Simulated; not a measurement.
F₆In₂, triplet, geometry from GFN2-xTB of the parent state (such geometries of metal compounds can be far from the true shape) (a higher spin typed on purpose: for a closed-shell molecule this is an excited state) (core potentials on In); the program with B3LYP/def2-SVP.

Input for the program:
Input:
```yaml
crystal:
  periodic: [false, false, false]
  atoms:
    - {symbol: In, position_ang: [1.74099169, -0.01457952, -0.01075357]}
    - {symbol: In, position_ang: [-1.74099169, 0.01457952, 0.01075357]}
    - {symbol: F, position_ang: [0.01100929, 1.31810804, -0.00467725]}
    - {symbol: F, position_ang: [2.57153792, 0.70450355, 1.59715992]}
    - {symbol: F, position_ang: [2.53945477, -0.74730434, -1.62872896]}
    - {symbol: F, position_ang: [-0.01100929, -1.31810804, 0.00467725]}
    - {symbol: F, position_ang: [-2.55148641, -0.69320596, 1.63384055]}
    - {symbol: F, position_ang: [-2.55950628, 0.73600675, -1.60227151]}
basis:
  gaussian:
    orbitals: def2-SVP
hamiltonian:
  xc: b3lyp
magnetization: {spin_polarized: true, initial_magnetization: 2}
```

Output, abridged:

```
Functional definition: B3LYP
1434 factors; integrals over basis functions are off by at most 4.0e-4 eV
mean field evaluation 1: about -26629.8493 eV, gradient 5.2e1 eV
mean field evaluation 2: about -26610.1145 eV, gradient 9.5e1 eV
mean field evaluation 4: about -26638.7301 eV, gradient 6.9e-1 eV
mean field evaluation 8: about -26638.8241 eV, gradient 1.5e0 eV
mean field evaluation 16: about -26638.8429 eV, gradient 6.5e-2 eV
mean field evaluation 32: about -26638.8466 eV, gradient 1.3e-2 eV
mean field evaluation 64: about -26638.8450 eV, gradient 2.4e-1 eV
mean field evaluation 96: about -26638.7971 eV, gradient 6.7e-3 eV
mean field evaluation 128: about -26638.7967 eV, gradient 1.5e-1 eV
mean field evaluation 160: about -26638.9224 eV, gradient 1.1e-1 eV
mean field evaluation 192: about -26638.8245 eV, gradient 1.3e0 eV
mean field -26638.93626990 eV, -978.9628513992 hartree, gradient 6.8e-6 eV, S^2 2.007145; 15 other end points of the search recorded, 0 dependent functions left out
reference -26638.93660832 eV, -978.9628638360 hartree; 49, 47 occupied and 87, 89 virtual orbitals, 1434 factors
Total energy: -26638.93660832 eV, -978.9628638360 hartree
```
